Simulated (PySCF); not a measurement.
One of the candidates below gave these computed data.

All candidates are C6H5NO2.

| technique | computed result |
| --- | --- |
| 1H NMR | chemical shifts (computed TMS as zero) by class: 3.37 (2 H), 3.28 (1 H), 2.89 (2 H) ppm [GIAO PBE0/pcSseg-1] |
| Polarisability | 73.4 au [PBE0/def2-SVPD] |
| UV, strongest line | among the 6 lowest singlet transitions: S4 at 5.93 eV (209 nm, f = 0.017) [TDDFT PBE0/def2-SVPD] |
| NMR, other nuclei | isotropic shieldings of nuclei other than C and H, by class: -43 (1 N), -350 (2 O) ppm [GIAO PBE0/pcSseg-1] |
| Rotational structure | rotational constants A, B, C: 2.011, 1.777, 1.216 GHz [GFN2-xTB] |
| Triplet | lowest triplet excitation (Tamm–Dancoff): 3.42 eV [TDA PBE0/def2-SVPD] |
| Dipole | 4.07 D [PBE0/def2-SVPD] |
| UV, first state | lowest singlet excitation: 3.88 eV (320 nm, f = 0.001) [TDDFT PBE0/def2-SVPD] |
| 13C NMR | chemical shifts (computed TMS as zero) by class: 206.5 (2 C), 115.0 (1 C), 48.0 (1 C), 38.8 (2 C) ppm [GIAO PBE0/pcSseg-1] |

Gas-phase values; electronic properties from PySCF, density fitting. Levels stand in brackets. The structure is a single GFN2-xTB conformer in the gas phase; no vibrational or solvent corrections. NMR values are class means; diastereotopic atoms form classes of their own.

Question: Which candidate is it?
A. `CC1=COC(C#N)=CO1`
B. `CC1=COC(=O)[C@@H]1C#N`
C. `N#CC1C(=O)CCC1=O`
D. `O=COc1cccnc1`
E. `O=COc1ccncc1`

Answer: C. It is `N#CC1C(=O)CCC1=O`. Numbering: `[N:1]#[C:2][CH:3]1[C:4](=[O:5])[CH2:6][CH2:7][C:8]1=[O:9]`. Its formula, C6H5NO2, gives 5 degrees of unsaturation: 1 ring and 4 π bonds in the structure found. 6 carbons fall into 4 classes; from least to most shielded: ketone carbonyl carbon [C4/C8] (206.5 ppm, 2 C), nitrile carbon [C2] (115.0 ppm), sp3 carbon next to a carbonyl [C3] (48.0 ppm), sp3 carbon next to a carbonyl [C6/C7] (38.8 ppm, 2 C). Hydrogen classes from least to most shielded: 2 H on 2 like atoms (sp3 carbon next to a carbonyl), C6/C7 (3.37 ppm), 1 H on an sp3 carbon next to a carbonyl, C3 (3.28 ppm), 2 H on 2 like atoms (sp3 carbon next to a carbonyl), C6/C7 (2.89 ppm). The other shieldings belong to: -43 ppm, nitrile nitrogen [N1]; -350 ppm, ketone oxygen [O5/O9]. S1 is mainly HOMO→LUMO (weight 0.91); the largest Löwdin shares of the orbital it empties are 0.28 on each of 2 atoms of one kind (ketone oxygen) and 0.12 on an sp3 carbon next to a carbonyl, of the orbital it fills 0.17 on each of 2 atoms of one kind (ketone carbonyl carbon) and 0.14 on each of 2 atoms of one kind (ketone oxygen). The optimised geometry has point group Cs and is an asymmetric top.

The others, at the same levels:
- `O=COc1cccnc1` fails: it has 6 carbon classes against 4; its computed 13C shifts are 163.3 (1 C), 154.9 (1 C), 152.9 (1 C), 147.1 (1 C), 133.5 (1 C), 128.6 (1 C) ppm, 1H shifts are 9.13 (1 H), 8.84 (1 H), 8.84 (1 H), 8.40 (1 H), 7.50 (1 H) ppm and lowest singlet excitation is 4.88 eV (254 nm, f = 0.003) (against 3.88 eV).
- `CC1=COC(=O)[C@@H]1C#N` fails: it has 6 carbon classes against 4; its computed 13C shifts are 173.9 (1 C), 147.8 (1 C), 124.5 (1 C), 117.4 (1 C), 39.3 (1 C), 13.2 (1 C) ppm, 1H shifts are 6.76 (1 H), 3.60 (1 H), 2.05 (3 H) ppm and rotational constant A is 2.126 GHz (against 2.011 GHz).
- `O=COc1ccncc1` fails: its computed 13C shifts are 165.6 (1 C), 163.1 (1 C), 157.5 (2 C), 119.4 (2 C) ppm, 1H shifts are 9.04 (2 H), 8.41 (1 H), 8.02 (2 H) ppm and rotational constant A is 4.494 GHz (against 2.011 GHz).
- `CC1=COC(C#N)=CO1` fails: it has 6 carbon classes against 4; its computed 13C shifts are 149.8 (1 C), 140.1 (1 C), 130.3 (1 C), 121.1 (1 C), 117.9 (1 C), 17.4 (1 C) ppm, 1H shifts are 6.25 (1 H), 5.50 (1 H), 1.57 (3 H) ppm and rotational constant A is 5.423 GHz (against 2.011 GHz).

Each candidate is one conformer, not necessarily the lowest. Dipoles, sizes and rotational constants follow the conformer. The torsions of the flexible species, by atom-mapped SMILES:
- `[O:1]=[CH:2][O:3][c:4]1[cH:5][cH:6][cH:7][n:8][cH:9]1`: O1–C2–O3–C4 -1°, C2–O3–C4–C5 -20°
- `[O:1]=[CH:2][O:3][c:4]1[cH:5][cH:6][n:7][cH:8][cH:9]1`: O1–C2–O3–C4 0°, C2–O3–C4–C5 174°

The conformers of `N#CC1C(=O)CCC1=O` aren't listed.

Cost: 8 timed runs behind this (inputs of 14 atoms) needed 19 to 86 s of wall time each (median 34 s), on one thread of Arm Neoverse V1 or Intel Xeon at 2.5 GHz (where recorded). For example: PBE0/pcSseg-1 NMR shielding (5 runs), 19 to 49 s each; TDDFT PBE0/def2-SVPD (2 runs), 33 to 86 s each. The times give a sense of scale, and aren't a controlled comparison. Some hosts were shared, so the times are rough.
